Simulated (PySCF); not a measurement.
## Broadened absorption spectrum of C5H12Si

C5H12Si.
Numbering: `[CH3:1][C@@H:2]1[CH2:3][SiH2:4][C@@H:5]1[CH3:6]` (hydrogens: H7, H8, H9 on C1; H10 on C2; H11, H12 on C3; H13, H14 on Si4; H15 on C5; H16, H17, H18 on C6)

Cartesian coordinates in Å at the GFN2-xTB level; atoms count from 1:
```
atom  x, y, z in Å
C1    -1.5586   -1.0777    0.1804
C2    -0.6159    0.0177    0.6491
C3    -0.8235    1.3795   -0.0487
Si4    1.0597    1.6793   -0.0841
C5     0.9009   -0.1793    0.3707
C6     1.2351   -1.1328   -0.7689
H7    -2.5852   -0.8070    0.4238
H8    -1.3296   -2.0222    0.6707
H9    -1.4911   -1.2194   -0.8955
H10   -0.7500    0.1473    1.7273
H11   -1.2563    1.2479   -1.0397
H12   -1.4649    2.0683    0.4965
H13    1.6787    2.0026   -1.3685
H14    1.5765    2.5418    0.9785
H15    1.4297   -0.5228    1.2624
H16    0.7541   -0.8251   -1.6948
H17    2.3107   -1.1415   -0.9378
H18    0.9211   -2.1502   -0.5395
```

Method: PySCF, TDDFT wB97X-D/def2-SVPD, vertical, gas phase, core orbitals frozen in the response.

Each state is given a Gaussian of 0.4 eV full width at half maximum, with ε(max) = 2.175×10⁸ f / Δν̃ (Δν̃ the width in cm⁻¹). The width is an assumption, not a result. The curve ends short of the highest state used, and states not computed would add to its high-energy end.

```json
{"E (eV)": "6.35", "ε (L mol⁻¹ cm⁻¹)": "6"}
{"E (eV)": "6.40", "ε (L mol⁻¹ cm⁻¹)": "16"}
{"E (eV)": "6.45", "ε (L mol⁻¹ cm⁻¹)": "39"}
{"E (eV)": "6.50", "ε (L mol⁻¹ cm⁻¹)": "89"}
{"E (eV)": "6.54", "ε (L mol⁻¹ cm⁻¹)": "162"}
{"E (eV)": "6.59", "ε (L mol⁻¹ cm⁻¹)": "315"}
{"E (eV)": "6.64", "ε (L mol⁻¹ cm⁻¹)": "563"}
{"E (eV)": "6.69", "ε (L mol⁻¹ cm⁻¹)": "924"}
{"E (eV)": "6.74", "ε (L mol⁻¹ cm⁻¹)": "1394"}
{"E (eV)": "6.79", "ε (L mol⁻¹ cm⁻¹)": "1939"}
{"E (eV)": "6.84", "ε (L mol⁻¹ cm⁻¹)": "2498"}
{"E (eV)": "6.89", "ε (L mol⁻¹ cm⁻¹)": "3002"}
{"E (eV)": "6.94", "ε (L mol⁻¹ cm⁻¹)": "3407"}
{"E (eV)": "6.99", "ε (L mol⁻¹ cm⁻¹)": "3715"}
{"E (eV)": "7.04", "ε (L mol⁻¹ cm⁻¹)": "3980"}
{"E (eV)": "7.08", "ε (L mol⁻¹ cm⁻¹)": "4208"}
{"E (eV)": "7.13", "ε (L mol⁻¹ cm⁻¹)": "4556"}
{"E (eV)": "7.18", "ε (L mol⁻¹ cm⁻¹)": "4961"}
{"E (eV)": "7.23", "ε (L mol⁻¹ cm⁻¹)": "5346"}
{"E (eV)": "7.28", "ε (L mol⁻¹ cm⁻¹)": "5586"}
{"E (eV)": "7.33", "ε (L mol⁻¹ cm⁻¹)": "5572"}
{"E (eV)": "7.38", "ε (L mol⁻¹ cm⁻¹)": "5253"}
{"E (eV)": "7.43", "ε (L mol⁻¹ cm⁻¹)": "4667"}
{"E (eV)": "7.48", "ε (L mol⁻¹ cm⁻¹)": "3920"}
{"E (eV)": "7.53", "ε (L mol⁻¹ cm⁻¹)": "3154"}
{"E (eV)": "7.57", "ε (L mol⁻¹ cm⁻¹)": "2618"}
{"E (eV)": "7.62", "ε (L mol⁻¹ cm⁻¹)": "2128"}
{"E (eV)": "7.67", "ε (L mol⁻¹ cm⁻¹)": "1888"}
{"E (eV)": "7.72", "ε (L mol⁻¹ cm⁻¹)": "1911"}
{"E (eV)": "7.77", "ε (L mol⁻¹ cm⁻¹)": "2178"}
```

Problem. Where are the band maxima, and which computed states make them?

Solution. 170 nm (7.30 eV), ε about 5600, made up of S2 (76%) and S3 (18%) (ε in L mol⁻¹ cm⁻¹; maxima over ε = 5, shares over 10%). At its high-energy end, 7.77 eV, the curve is still rising (ε about 2200, from S4, S5 and S6). The states used: S1 6.95 eV (f 0.043); S2 7.30 eV (f 0.063); S3 7.44 eV (f 0.021); S4 7.82 eV (f 0.012); S5 7.96 eV (f 0.010); S6 8.09 eV (f 0.060); S7 8.26 eV (f 0.0077); S8 8.37 eV (f 0.0014).

Problem. Coming from long wavelengths, where does ε first pass 100 L mol⁻¹ cm⁻¹?

Solution. At about 191 nm (6.51 eV), 0.44 eV below S1.

Problem. Does any computed singlet lie in the visible range?

Solution. No computed singlet lies in the visible range (380 to 750 nm); the lowest, at 178 nm, stands 3.69 eV above its violet end (3.26 eV).

Problem. What would ε be at 7.30 eV, the highest of these maxima, with half the width (0.2 eV)?

Solution. About 9210 L mol⁻¹ cm⁻¹ against 5620, a factor of about 1.6; a lone state at its own centre would give exactly 2.

Hardware: an Intel Xeon at 2.50 GHz with one thread, shared host. Cost: 2.2 min wall, 1.9 min CPU (grids of density and orbitals included), 0.91 GiB resident at most.

One conformer stands for the species.
